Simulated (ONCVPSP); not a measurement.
**B (Z = 5): ONCV pseudisation with PBE, non-relativistic reference atom.**

boron (B), optimised norm-conserving Vanderbilt (ONCV), made with ONCVPSP 4.0.1 (PBE, non-relativistic). Core none, reference 1s2 2s1.75 2p1.25. Waves: 1s+2s: rc 0.75 bohr, ncon 4, nbas 7, qcut 15.4 1/bohr, 2 projectors; 2p: rc 4.00 bohr, ncon 3, nbas 7, qcut 3.8 1/bohr, 1 projector; d scattering state at 0.31 Ha: rc 3.70 bohr, ncon 4, nbas 8, qcut 2.5 1/bohr, 1 projector. Local part: polynomial inside 0.60 bohr (lpopt 2, dvloc0 3 Ha). Core correction: none.

Results:

| Quantity | Value |
| --- | --- |
| Cutoffs needed | 98 Ha and 113 Ha (the cutoffs (Ha) at which the residual kinetic energy of the hardest occupied pseudo-wave falls to 1 and 0.1 mHa per electron) |
| Ghost test | no bound ghost flagged; GHOST(+) flagged for d at 11.0 eV |
| Configuration tests | 1 of 4 tests not solved or not reliable |

Generation and tests took about 2.2 s on one core of a shared server CPU.
